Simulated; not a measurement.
Spin states of PdN, started linear. Each multiplicity (2, 4, 6) was relaxed separately from this start (or a copy with other small noise):

```xyz
2

Pd     0.0236    -0.0244    -1.1048
N     -0.0236     0.0244     1.1048
```

Charge 0. Energies are electronic, without zero-point terms. Only these multiplicities were tried. The multiplicity alone is fixed; the spatial state is the one that the search reached.

Results with B3LYP (VWN5)/def2-TZVP with def2 ECPs (unrestricted):

| state | ΔE (kcal/mol) | <S²> | point group | bonding | Hessian |
|---|---|---|---|---|---|
| doublet | 7.3 | 1.76 | C∞v | same bonds | minimum |
| quartet | 0.0 | 3.77 | C∞v | same bonds | minimum |
| sextet | 67.9 | 8.76 | C∞v | same bonds | minimum |

- doublet: Bonds (Å): Pd1–N2 1.807.
- quartet: Distances (Å): Pd1–N2 1.809.
- sextet: Bonds (Å): Pd1–N2 2.164.

Spin–orbit coupling is left out, which matters for heavy atoms.
doublet: <S²> is 1.76 against 0.75 for a pure state, so the energy is that of a mixture of spin states.
